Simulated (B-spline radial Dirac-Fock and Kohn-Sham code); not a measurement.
X-ray lines that fill the L1 vacancy in Ra⁷⁺

System: the Ra⁷⁺ ion, configuration 1s2 2s2 2p6 3s2 3p6 3d10 4s2 4p6 4d10 4f14 5s2 5p6 5d10 6s2 6p1.

These are calculated numbers from an atomic code on a B-spline grid; the model is a relativistic independent-particle model: LDA orbitals of the hole state, radiative multipoles to third order, Auger rates from the Coulomb interaction with a continuum orbital, Dirac-Fock energies.

```
 line  multipole  energy (eV)  width (meV)  share (%)
L1-L2         E1        754.6        0.267     0.0137
L1-L3         E1       3794.2         85.2       4.37
  Lβ4         E1      14749.2          671       34.4
  Lβ3         E1      15447.6          648       33.3
L1-M4         E2      15988.8         28.3       1.45
L1-M5         E2      16131.4         42.2       2.17
  Lγ2         E1      18175.7          178       9.11
  Lγ3         E1      18355.0          192       9.87
L1-N4         E2      18598.4         4.52      0.232
L1-N5         E2      18631.7         7.22      0.371
L1-O2         E1      19042.7         41.0       2.11
  Lγ4         E1      19082.0         45.0       2.31
L1-O4         E2      19170.4        0.765     0.0392
L1-O5         E2      19176.1         1.24     0.0635
L1-P2         E1      19235.4         1.52     0.0781
L1-P3         E1      19243.5         1.75     0.0900
```

The listed lines hold 100.0 % of the radiative rate. The radiative width is 1.95 eV in the length form and 1.96 eV in the velocity form; the two differ because the transition energies are not eigenvalue differences of the potential that gave the orbitals.
